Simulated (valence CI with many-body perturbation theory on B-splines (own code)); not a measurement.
# Forbidden lines of Og³⁷⁺

Calculated by valence CI with perturbative core correlation (CI+MBPT): three valence electrons over a frozen Dirac-Fock core [Xe] 4f14 5d10, a basis of 7 s, 7 p, 7 d, 7 f, 4 g, 2 h functions for each j, with the one-electron correlation potential Σ1, the two-electron term Σ2, the three-electron term Σ3, Breit, model QED; selected CI, second order for the rest, scaled by the run's own slope (own B-spline code, finite nucleus).

No measured spectrum was set against this ion. As an estimate, large intervals hold to a few tenths of a per cent, small ones and those within an open d or f shell to about a per cent. Excitations out of the core, of the other parity, are not computed and may begin above about 184 eV (a cautious bound); beyond it only levels of the ground parity were kept, without lifetimes. The start configuration was taken from a lighter ion of the sequence.

Lines 51 to 100 of 120 in falling wavelength, among levels below 1483400 cm⁻¹, chosen from the decays that carry over 1 % of a level's rate. Wavelengths and rates use the calculated energies. Electric multipoles are in the length gauge, E1 and E2 with the static RPA response of the core. Weak lines are less certain than strong ones. Lines between different terms over intervals too small for the method are left out, as are lines whose strength nearly cancels. Branching is blank where the lifetime is uncertain.

Levels are named by their leading jj configuration (3d3/2^4 stands for four electrons in 3d with j = 3/2), which in mixed levels can hold well under half, so a name can repeat and another be missing. Letters in brackets count levels of one name in rising energy.

```csv
λ vac (Å),Upper,Lower,Type,A (s⁻¹),Branch %
1012,(5f5/2 5f7/2^2) J=11/2 [b],(5f5/2^2 5f7/2) J=11/2 [b],M1,1.03e+04,63.5
1003,(5f5/2 5f7/2^2) J=1/2,(5f5/2^2 5f7/2) J=3/2 [b],M1,1.61e+04,81.8
1001,(5f5/2 5f7/2^2) J=1/2,(5f5/2^2 5f7/2) J=1/2,M1,2.02e+03,10.3
991.9,(5f5/2 5f7/2^2) J=7/2 [a],(5f5/2^2 5f7/2) J=7/2 [a],M1,6.49e+03,21.8
986.7,(5f5/2 5f7/2^2) J=5/2 [a],(5f5/2^2 5f7/2) J=7/2 [b],M1,3.41e+03,16.8
985.3,(5f5/2 5f7/2^2) J=9/2 [b],(5f5/2^2 5f7/2) J=7/2 [b],M1,2.01e+04,69.0
983.2,(5f5/2 5f7/2^2) J=15/2,(5f5/2^2 5f7/2) J=13/2,M1,1.01e+04,54.8
981.9,(5f5/2 5f7/2^2) J=13/2 [b],(5f5/2^2 5f7/2) J=11/2 [b],M1,4.77e+03,42.1
979.0,(5f5/2 5f7/2^2) J=11/2 [a],(5f5/2^2 5f7/2) J=13/2,M1,1.31e+03,6.6
965.8,(5f5/2 5f7/2^2) J=7/2 [a],(5f5/2^2 5f7/2) J=5/2 [a],M1,1.98e+04,66.4
940.6,(5f5/2 5f7/2^2) J=3/2 [a],(5f5/2^2 5f7/2) J=3/2 [a],M1,2.55e+04,80.2
934.1,(5f5/2 5f7/2^2) J=3/2 [a],(5f5/2^2 5f7/2) J=5/2 [a],M1,3.77e+03,11.8
918.6,(5f5/2 5f7/2^2) J=3/2 [b],(5f5/2^2 5f7/2) J=3/2 [b],M1,8.29e+03,23.2
918.6,(5f5/2 5f7/2^2) J=9/2 [a],(5f5/2^2 5f7/2) J=9/2 [a],M1,2.23e+04,65.5
917.6,(5f5/2 5f7/2^2) J=3/2 [b],(5f5/2^2 5f7/2) J=1/2,M1,1.67e+04,46.8
917.0,(5f5/2 5f7/2^2) J=13/2 [a],(5f5/2^2 5f7/2) J=11/2 [a],M1,3.74e+04,91.5
916.6,(5f7/2^3) J=9/2,(5f5/2 5f7/2^2) J=7/2 [a],M1,1.72e+04,
911.0,(5f5/2 5f7/2^2) J=3/2 [b],(5f5/2^2 5f7/2) J=5/2 [b],M1,4.82e+03,13.5
891.0,(5f5/2^2 5f7/2) J=9/2 [a],(5f5/2^3) J=9/2,M1,1.53e+04,99.7
885.9,(5f5/2 5f7/2^2) J=13/2 [b],(5f5/2^2 5f7/2) J=15/2,M1,1.56e+03,13.7
874.1,(5f5/2 5f7/2^2) J=5/2 [b],(5f5/2^2 5f7/2) J=3/2 [b],M1,7.72e+03,17.9
874.0,(5f5/2 5f7/2^2) J=7/2 [a],(5f5/2^2 5f7/2) J=9/2 [a],M1,5.08e+02,1.7
872.3,(5f7/2^3) J=9/2,(5f5/2 5f7/2^2) J=9/2 [a],M1,1.73e+04,
872.0,(5f5/2 5f7/2^2) J=11/2 [a],(5f5/2^2 5f7/2) J=9/2 [a],M1,1.28e+04,64.2
871.0,(5f5/2 5f7/2^2) J=5/2 [a],(5f5/2^2 5f7/2) J=7/2 [a],M1,5.11e+03,25.3
869.8,(5f5/2 5f7/2^2) J=9/2 [b],(5f5/2^2 5f7/2) J=7/2 [a],M1,2.92e+03,10.0
867.2,(5f5/2 5f7/2^2) J=5/2 [b],(5f5/2^2 5f7/2) J=5/2 [b],M1,1.72e+04,39.7
856.2,(5f5/2 5f7/2^2) J=5/2 [a],(5f5/2^2 5f7/2) J=3/2 [a],M1,6.96e+03,34.4
854.3,(5f5/2^2 5f7/2) J=5/2 [b],(5f5/2^3) J=3/2,M1,6.64e+03,41.5
853.2,(5f7/2^3) J=15/2,(5f5/2 5f7/2^2) J=13/2 [a],M1,3.00e+04,
851.2,(5f5/2 5f7/2^2) J=17/2,(5f5/2^2 5f7/2) J=15/2,M1,1.02e+04,98.5
850.8,(5f5/2 5f7/2^2) J=5/2 [a],(5f5/2^2 5f7/2) J=5/2 [a],M1,2.31e+03,11.4
848.6,(5f5/2^2 5f7/2) J=1/2,(5f5/2^3) J=3/2,M1,1.17e+04,99.1
847.7,(5f5/2^2 5f7/2) J=3/2 [b],(5f5/2^3) J=3/2,M1,1.75e+02,3.1
838.5,(5f5/2 5f7/2^2) J=5/2 [c],(5f5/2^2 5f7/2) J=7/2 [c],M1,1.39e+04,53.8
832.6,(5f5/2 5f7/2^2) J=9/2 [c],(5f5/2^2 5f7/2) J=9/2 [b],M1,4.51e+03,32.9
810.4,(5f5/2 5f7/2^2) J=7/2 [b],(5f5/2^2 5f7/2) J=5/2 [b],M1,1.58e+04,72.1
809.9,(5f5/2 5f7/2^2) J=5/2 [b],(5f5/2^2 5f7/2) J=7/2 [b],M1,6.50e+03,15.0
804.8,(5f5/2 5f7/2^2) J=1/2,(5f5/2^2 5f7/2) J=3/2 [a],M1,1.40e+03,7.1
801.4,(5f5/2^2 5f7/2) J=13/2,(5f5/2^3) J=9/2,E2,3.95e+00,1.2
799.2,(5f5/2 5f7/2^2) J=11/2 [b],(5f5/2^2 5f7/2) J=13/2,M1,1.70e+03,10.5
798.2,(5f5/2 5f7/2^2) J=9/2 [a],(5f5/2^2 5f7/2) J=11/2 [a],M1,3.65e+03,10.7
794.7,(5f5/2^2 5f7/2) J=7/2 [a],(5f5/2^3) J=9/2,M1,3.73e+03,85.7
780.4,(5f5/2 5f7/2^2) J=13/2 [b],(5f5/2^2 5f7/2) J=13/2,M1,4.72e+03,41.6
765.9,(5f5/2 5f7/2^2) J=7/2 [c],(5f5/2^2 5f7/2) J=9/2 [b],M1,9.64e+03,49.5
762.8,(5f5/2 5f7/2^2) J=11/2 [a],(5f5/2^2 5f7/2) J=11/2 [a],M1,4.47e+03,22.5
760.1,(5f5/2 5f7/2^2) J=7/2 [b],(5f5/2^2 5f7/2) J=7/2 [b],M1,1.66e+03,7.6
758.5,(5f5/2 5f7/2^2) J=9/2 [c],(5f5/2^2 5f7/2) J=11/2 [b],M1,5.93e+03,43.3
745.6,(5f5/2 5f7/2^2) J=3/2 [b],(5f5/2^2 5f7/2) J=5/2 [a],M1,5.62e+03,15.8
730.3,(5f5/2 5f7/2^2) J=5/2 [b],(5f5/2^2 5f7/2) J=7/2 [a],M1,5.47e+03,12.7
```

Run time: the run behind this needed 1.9 min of wall time on one thread of Intel Xeon at 2.3 GHz. The host was shared with other jobs.
